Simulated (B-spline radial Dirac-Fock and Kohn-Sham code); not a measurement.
In the model described below, an L3 (2p3/2) vacancy in atomic hassium in the configuration 1s2 2s2 2p6 3s2 3p6 3d10 4s2 4p6 4d10 4f14 5s2 5p6 5d10 5f14 6s2 6p6 6d6 7s2 (predicted ground configuration), lives for 0.050 fs, which corresponds to a natural width of 13.1 eV. Out of 1000 such holes, about 575 decay by emitting a photon and the rest by ordinary Auger emission. The strongest X-ray line is Lα1 (L3-M5) at 19408.3 eV, with 64 % of the radiative rate. The strongest electron group is L3-M4M5 near 13326 eV, with 16 % of the non-radiative rate.

Input of the calculation (task.json; shells as n, l, electrons):

```json
{"items": [{
  "Z": 108,
  "q": 0,
  "cfg": [[1, 0, 2], [2, 0, 2], [2, 1, 6], [3, 0, 2], [3, 1, 6], [3, 2, 10], [4, 0, 2], [4, 1, 6], [4, 2, 10], [4, 3, 14], [5, 0, 2], [5, 1, 6], [5, 2, 10], [5, 3, 14], [6, 0, 2], [6, 1, 6], [6, 2, 6], [7, 0, 2]],
  "A": 269,
  "rrms": 5.9666,
  "do": ["binding", "quiet", "decay"],
  "holes": ["K", "L1", "L2", "L3", "M1", "M2", "M3", "M4", "M5", "N1", "N2", "N3", "N4", "N5", "N6", "N7"]
}]}
```

Run with: `python xray_run.py task.json out`

Calculated with a radial finite-basis atomic code, using independent-particle rates on relativistic LDA orbitals of the hole state (multipoles up to L = 3, Coulomb Auger matrix elements, transition energies from Dirac-Fock).
